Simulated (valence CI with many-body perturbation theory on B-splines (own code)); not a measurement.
## Forbidden lines of Bh⁶⁵⁺

Calculated by configuration interaction combined with many-body perturbation theory (CI+MBPT): six valence electrons over a frozen Dirac-Fock core [Kr], a basis of 7 s, 7 p, 8 d, 6 f, 4 g, 1 h functions for each j, with the one-electron correlation potential Σ1 (screened to all orders), the two-electron term Σ2, the three-electron term Σ3, Breit, model QED; selected single and double excitations, second order for the rest, scaled by the run's own slope (own B-spline code, finite nucleus).

No measured spectrum was set against this ion. As an estimate, large intervals hold to a few tenths of a per cent, small ones and those within an open d or f shell to about a per cent. Among the levels kept, up to 560 cm⁻¹ of a level comes from second order outside the variational space, and about a tenth of that is noise between levels of different J, which matters for small intervals. The list stops below the first excitations out of the core. Only levels of the ground parity were solved; by the run's estimate the other parity begins above the list, which can be wrong where configurations are misplaced.

Lines 1 to 24 of 24 in falling wavelength, among levels below 1914500 cm⁻¹, chosen from the decays that carry over 1 % of a level's rate. Wavelengths and rates use the calculated energies. Electric multipoles are in the length gauge with retardation, E1 and E2 with the static RPA response of the core. M1 uses the relativistic operator with retardation. Weak lines are less certain than strong ones. Lines between different terms over intervals too small for the method are left out, as are lines whose strength nearly cancels. The highest levels of a list are the least certain. Branching is blank where the lifetime is uncertain.

Levels are named by their leading jj configuration (3d3/2^4 stands for four electrons in 3d with j = 3/2), which in mixed levels can hold well under half, so a name can repeat and another be missing. Letters in brackets count levels of one name in rising energy.

| λ vac (nm) | Upper | Lower | Type | A (s⁻¹) | Branch % |
| --- | --- | --- | --- | --- | --- |
| 240.0 | (4d3/2^4 4d5/2^2) J=2 | (4d3/2^4 4d5/2^2) J=4 | E2 | 1.45e-02 | 100.0 |
| 95.86 | (4d3/2^3 4d5/2^3) J=0 | (4d3/2^3 4d5/2^3) J=1 [a] | M1 | 1.34e+04 |  |
| 93.33 | (4d3/2^4 4d5/2^2) J=0 | (4d3/2^4 4d5/2^2) J=2 | E2 | 6.39e+00 | 100.0 |
| 60.16 | (4d3/2^3 4d5/2^3) J=4 [b] | (4d3/2^3 4d5/2^3) J=4 [a] | M1 | 4.99e+03 | 1.9 |
| 12.01 | (4d3/2^3 4d5/2^3) J=1 [a] | (4d3/2^4 4d5/2^2) J=0 | M1 | 3.50e+06 | 14.0 |
| 10.95 | (4d3/2^3 4d5/2^3) J=3 [a] | (4d3/2^4 4d5/2^2) J=2 | M1 | 5.89e+06 | 27.7 |
| 10.64 | (4d3/2^3 4d5/2^3) J=1 [a] | (4d3/2^4 4d5/2^2) J=2 | M1 | 2.15e+07 | 86.0 |
| 10.47 | (4d3/2^3 4d5/2^3) J=3 [a] | (4d3/2^4 4d5/2^2) J=4 | M1 | 1.54e+07 | 72.2 |
| 10.45 | (4d3/2^3 4d5/2^3) J=4 [a] | (4d3/2^4 4d5/2^2) J=4 | M1 | 1.84e+07 | 100.0 |
| 10.29 | (4d3/2^3 4d5/2^3) J=1 [b] | (4d3/2^4 4d5/2^2) J=0 | M1 | 8.54e+06 | 94.1 |
| 10.04 | (4d3/2^3 4d5/2^3) J=2 [a] | (4d3/2^4 4d5/2^2) J=2 | M1 | 1.14e+07 | 99.7 |
| 9.987 | (4d3/2^3 4d5/2^3) J=5 | (4d3/2^4 4d5/2^2) J=4 | M1 | 4.00e+06 | 99.3 |
| 9.958 | (4d3/2^3 4d5/2^3) J=6 | (4d3/2^4 4d5/2^2) J=4 | E2 | 4.01e+03 | 100.0 |
| 9.944 | (4d3/2^3 4d5/2^3) J=3 [b] | (4d3/2^4 4d5/2^2) J=2 | M1 | 1.82e+06 | 28.3 |
| 9.576 | (4d3/2^3 4d5/2^3) J=0 | (4d3/2^4 4d5/2^2) J=2 | E2 | 1.16e+05 |  |
| 9.549 | (4d3/2^3 4d5/2^3) J=3 [b] | (4d3/2^4 4d5/2^2) J=4 | M1 | 4.56e+06 | 70.8 |
| 9.270 | (4d3/2^3 4d5/2^3) J=1 [b] | (4d3/2^4 4d5/2^2) J=2 | M1 | 4.96e+05 | 5.5 |
| 9.244 | (4d3/2^3 4d5/2^3) J=4 [b] | (4d3/2^4 4d5/2^2) J=2 | E2 | 5.55e+03 | 2.1 |
| 9.207 | (4d3/2^3 4d5/2^3) J=3 [c] | (4d3/2^4 4d5/2^2) J=2 | M1 | 2.27e+06 | 55.8 |
| 9.186 | (4d3/2^3 4d5/2^3) J=2 [b] | (4d3/2^4 4d5/2^2) J=2 | M1 | 1.25e+06 | 94.0 |
| 8.901 | (4d3/2^3 4d5/2^3) J=4 [b] | (4d3/2^4 4d5/2^2) J=4 | M1 | 2.22e+05 | 85.3 |
| 8.901 | (4d3/2^3 4d5/2^3) J=4 [b] | (4d3/2^4 4d5/2^2) J=4 | E2 | 2.54e+04 | 9.7 |
| 8.867 | (4d3/2^3 4d5/2^3) J=3 [c] | (4d3/2^4 4d5/2^2) J=4 | M1 | 1.77e+06 | 43.6 |
| 8.847 | (4d3/2^3 4d5/2^3) J=2 [b] | (4d3/2^4 4d5/2^2) J=4 | E2 | 5.27e+04 | 4.0 |

The run behind this took 15 min on one thread of Intel Xeon at 2.3 GHz. The host was shared, so the time is rough.
